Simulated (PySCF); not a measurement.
Predicted microwave data (PySCF 2.14.0, PBE0-D3(BJ)/def2-SVP geometry optimisation, gas phase) for one isomer of C8H10O2S:

- Rotational constants: A = 2177, B = 620.6, C = 579.8 MHz
- Dipole components: |μa| = 2.65 D, |μb| = 0.06 D, |μc| = 3.96 D
- Inertial defect: -174.79 u·Å²
- κ: -0.95

Problem. Which structure is it? (One computed conformer of each.)
A. `[CH3:1][CH2:2][S:3](=[O:4])(=[O:5])[c:6]1[cH:7][cH:8][cH:9][cH:10][cH:11]1` with C1–C2–S3–O4 67°, C2–S3–C6–C7 90°
B. `[CH3:1][S:2](=[O:3])(=[O:4])[CH2:5][c:6]1[cH:7][cH:8][cH:9][cH:10][cH:11]1` with C1–S2–C5–C6 56°, S2–C5–C6–C7 -110°
C. `[O:1]=[S:2]1(=[O:3])[CH:4]=[CH:5][C:6]([CH:7]2[CH2:8][CH2:9][CH2:10]2)=[CH:11]1` with C5–C6–C7–C8 -172°, O1–S2–C4–C5 113°, C4–C5–C6–C7 179°, C6–C7–C8–C9 142°, C7–C8–C9–C10 -20°
D. `[CH3:1][c:2]1[cH:3][cH:4][c:5]([S:6]([CH3:7])(=[O:8])=[O:9])[cH:10][cH:11]1` with C4–C5–S6–C7 -90°
E. `[CH3:1][S:2](=[O:3])(=[O:4])[C:5]1=[CH:6][C@@H:7]2[CH:8]=[CH:9][C@H:10]1[CH2:11]2` with C1–S2–C5–C6 105°

Solution. A. It is CCS(=O)(=O)c1ccccc1, a near-prolate asymmetric top. The candidates at the same level (rigid rotor, commonest isotopes):

```json
{"SMILES": "Cc1ccc(S(C)(=O)=O)cc1", "A (MHz)": "2485", "B (MHz)": "558.0", "C (MHz)": "510.4", "μa (D)": "4.06", "μb (D)": "0.09", "μc (D)": "3.46", "Δ (u·Å²)": "-118.95", "point group": "–", "rotor": "near-prolate asymmetric top"}
{"SMILES": "CS(=O)(=O)C1=C[C@@H]2C=C[C@H]1C2", "A (MHz)": "2084", "B (MHz)": "722.9", "C (MHz)": "699.9", "μa (D)": "3.93", "μb (D)": "2.04", "μc (D)": "2.25", "Δ (u·Å²)": "-219.56", "point group": "C1", "rotor": "near-prolate asymmetric top"}
{"SMILES": "CCS(=O)(=O)c1ccccc1", "A (MHz)": "2177", "B (MHz)": "620.6", "C (MHz)": "579.8", "μa (D)": "2.65", "μb (D)": "0.06", "μc (D)": "3.96", "Δ (u·Å²)": "-174.79", "point group": "–", "rotor": "near-prolate asymmetric top"}
{"SMILES": "O=S1(=O)C=CC(C2CCC2)=C1", "A (MHz)": "2550", "B (MHz)": "528.8", "C (MHz)": "500.4", "μa (D)": "5.27", "μb (D)": "2.17", "μc (D)": "0.75", "Δ (u·Å²)": "-143.85", "point group": "C1", "rotor": "near-prolate asymmetric top"}
{"SMILES": "CS(=O)(=O)Cc1ccccc1", "A (MHz)": "2277", "B (MHz)": "593.2", "C (MHz)": "550.2", "μa (D)": "3.68", "μb (D)": "2.56", "μc (D)": "0.85", "Δ (u·Å²)": "-155.38", "point group": "C1", "rotor": "near-prolate asymmetric top"}
```

`O=S1(=O)C=CC(C2CCC2)=C1` has A 17 % too high; `Cc1ccc(S(C)(=O)=O)cc1` has A 14 % too high; `CS(=O)(=O)Cc1ccccc1` has C 5 % too low; `CS(=O)(=O)C1=C[C@@H]2C=C[C@H]1C2` has C 21 % too high. No structure here is proved a minimum.

Timing: 5 timed runs behind this (PBE0-D3(BJ)/def2-SVP geometry optimisation; inputs of 21 atoms) needed 1.7 to 3.9 min of wall time each (median 3.2 min), on 1 to 2 threads of various AMD EPYC, Arm Neoverse and Intel Xeon processors (where recorded). Some hosts were shared, so the times are rough.
